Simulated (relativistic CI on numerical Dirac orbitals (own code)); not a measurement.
# Level scheme of Ac7+

Calculated at this level of theory: Dirac-Coulomb-Breit CI, orbitals from a KLI potential per configuration, a model potential for QED, unscaled Slater integrals (own radial code, finite nucleus).

CI space (outside the closed core [Xe] 4f14): 5d¹⁰6s²6p², 5d¹⁰6s6p³, 5d¹⁰6s²6p6d, 5d¹⁰6s²6p5f, 5d¹⁰6p⁴, 5d¹⁰6s6p²6d, 5d¹⁰6s²6p6f, 5d¹⁰6s²5f6d, 5d¹⁰6s²6p7s, 5d¹⁰6s²5f7s, 5d¹⁰6s6p²5f, 5d¹⁰6s²6p6g, 5d¹⁰6s²6p7p, 5d¹⁰6s6p5f², 5d¹⁰6s6p²6f, 5d¹⁰6p³5f, 5d⁹6s²6p²5f, 5d¹⁰6s²6p7d, 5d¹⁰6p³6d, 5d¹⁰6s6p²6g, 5d¹⁰6s²5f5g, 5d¹⁰6s6p²7s, 5d¹⁰6s²6p8s, 5d¹⁰6s²6p5g, 5d¹⁰6s6p6d², 5d¹⁰6s²5f², 5d¹⁰6s5f²6d, 5d¹⁰6s²6d², 5d¹⁰6s6d³, 5d¹⁰6p²5f², 5d¹⁰6p5f²6d, 5d¹⁰6p5f³, 5d¹⁰6p5f²6f, 5d¹⁰6p5f²7s, 5d¹⁰6p²6d², 5d¹⁰6p6d³, 5d¹⁰6p5f6d², 5d¹⁰6p6d²6f, 5d¹⁰6p6d²7s, 5d¹⁰6s²6d7s, 5d¹⁰6s6d²7s, 5d¹⁰6s²6f², 5d¹⁰6s6d6f², 5d¹⁰6s²7s², 5d¹⁰6s6d7s², 5d¹⁰6s6p5f6d, 5d¹⁰6s5f6d², 5d¹⁰6s5f6d6f, 5d¹⁰6s5f6d7s, 5d¹⁰6s²5f6f, 5d¹⁰6s²5g², 5d¹⁰6s5g²6d, 5d¹⁰6s6p5f7s, 5d¹⁰6s5f²7s, 5d¹⁰6p5f6d7s, 5d¹⁰6s5f6f7s, 5d¹⁰6s5f7s². Double excitations out of closed p, d and f shells are left out; levels of such configurations are missing from the list, as are those of other unlisted configurations, and high levels can miss mixing partners. These lack a partner that the ground configuration has and come out too high: 5d⁹6s²6p²5f, 5d¹⁰6s6p²6f, 5d¹⁰6s6p²6g, 5d¹⁰6s²6p6g, 5d¹⁰6s²6p7p.

The lowest level is 5d¹⁰6s²6p² ³P0, with 74 % of that term; Hund's rules for 5d¹⁰6s²6p² give ³P with J = 0, in agreement.

```tsv
No.	Configuration	Term	J	E (eV)	%	Landé g	Lifetime (s)
1	5d¹⁰6s²6p²	³P	0	0.0000	74		
2	5d¹⁰6s²6p²	³P	1	7.6013	98	1.501	3.35e-04
3	5d¹⁰6s²6p²	¹D	2	8.4929	57	1.203	4.54e-03
4	5d¹⁰6s²6p²	³P	2	16.8165	58	1.296	1.49e-04
5	5d¹⁰6s²6p²	¹S	0	19.1784	73		8.28e-05
6	6s6p³(4S°)	⁵S°	2	23.4363	49	1.687	1.87e-09
7	5d¹⁰6s²6p5f	³G	3	23.6180	68	0.834	6.91e-04
8	5d¹⁰6s²6p5f	³D	3	24.6257	43	1.171	1.84e-05
9	5d¹⁰6s²6p5f	³G	4	24.9361	47	1.100	1.70e-04
10	5d¹⁰6s²6p5f	³F	2	24.9385	58	0.836	1.46e-05
11	6s6p³(2D°)	³D°	1	26.4366	47	0.934	1.55e-10
12	6s6p³(2D°)	³D°	2	30.2087	43	1.470	9.81e-09
13	5d¹⁰6s²6p6d	³F°	2	31.0338	62	0.808	1.88e-09
14	6s6p³(2D°)	³D°	3	31.8419	70	1.298	2.38e-09
15	5d¹⁰6s²6p5f	¹F	3	32.0344	40	0.956	4.79e-06
16	5d¹⁰6s²6p5f	³F	4	32.5142	57	1.167	3.96e-05
17	5d¹⁰6s²6p5f	³G	5	32.9322	98	1.200	3.43e-04
18	5d¹⁰6s²6p5f	³D	2	33.1187	57	0.979	4.46e-06
19	5d¹⁰6s²6p5f	³D	3	33.1384	53	1.204	9.55e-07
20	5d¹⁰6s²6p5f	³D	1	33.6533	98	0.498	1.02e-05
21	5d¹⁰6s²6p6d	³D°	1	33.6809	47	0.989	2.23e-11
22	6s6p³(2P°)	³P°	0	34.1451	91		2.51e-10
23	5d¹⁰6s²6p5f	¹G	4	34.2927	76	1.032	8.54e-06
24	5d¹⁰6s²6p6d	³P°	2	34.3254	26	1.149	5.57e-11
25	5d¹⁰6s²6p6d	³F°	3	34.3421	53	1.146	7.64e-11
26	5d¹⁰6s²6p5f	¹D	2	35.1084	70	1.018	1.02e-06
27	6s6p³(2P°)	³P°	1	35.2991	38	1.181	5.90e-11
28	6s6p³(2D°)	¹D°	2	36.0595	44	1.191	3.80e-11
29	6s6p³(4S°)	³S°	1	36.6501	37	1.403	3.73e-11
30	6s6p²(3P)<4P>5f	⁵G°	2	39.7777	58	0.548	9.12e-10
31	6s6p²(3P)<4P>5f	⁵G°	3	40.0685	37	1.098	8.71e-10
32	5d¹⁰6s²6p6d	³P°	2	40.5484	27	1.309	1.47e-09
33	6s6p²(3P)<4P>5f	⁵D°	4	40.5855	29	1.310	1.32e-09
34	5d¹⁰6s²6p7s	³P°	0	41.1439	97		5.40e-11
35	5d¹⁰6s²6p7s	³P°	1	41.1944	51	1.282	4.97e-11
36	5d¹⁰6s²6p6d	³F°	4	41.2326	94	1.252	2.99e-09
37	5d¹⁰6s²6p6d	³D°	2	41.5122	44	1.067	2.17e-11
38	5d¹⁰6s²6p6d	³D°	3	41.7181	40	1.182	2.91e-11
39	5d¹⁰6s²6p6d	³P°	1	41.9182	42	1.217	1.73e-11
40	5d¹⁰6s²6p6d	³P°	0	42.1440	86		2.11e-11
41	6s6p²(3P)<4P>5f	³G°	3	42.3310	38	0.983	2.25e-10
42	5d¹⁰6s²6p6d	¹P°	1	44.4016	43	1.236	7.12e-11
43	5d¹⁰6s²6p6d	¹F°	3	44.4132	55	1.109	2.66e-11
44	6s6p³(2P°)	³P°	2	44.6816	23	1.298	3.41e-11
45	6s6p²(3P)<4P>5f	⁵G°	3	45.7149	42	1.115	3.96e-10
```

Energies count from the lowest computed level; ° marks odd parity; lifetimes are radiative, by E1, M1, E2 decay to levels of this space only. Percentages are summed over parent terms; the parents shown are those of the largest component, closed shells are left out there, and <> holds an intermediate term.

The mean weight of the leading LS term, summed over parents, in these 45 levels is 56 %, and that of the leading jj configuration (from the same eigenvectors) 80 %, so jj coupling describes them better and the LS labels are nominal.

At this charge configurations can still be misplaced by up to about 7 % of their energy. Levels and lines within the n = 5 or 6 shells can be off by up to 10 % or somewhat more, and those that change n by about 2 %, since core polarisation is missing. Levels that differ in their count of f electrons can be misplaced by several ten thousand cm⁻¹, since the correlation energy of f electrons is missing or only estimated; rates across such gaps can be off by orders of magnitude.

LS names give the leading component of a level, which can be under half, so a name can repeat, a term be missing and a line seem to break the LS rules.

Timing: the calculation behind this took 10 s (wall time) on one thread of Arm Neoverse V2. The host was shared, so the time is rough.
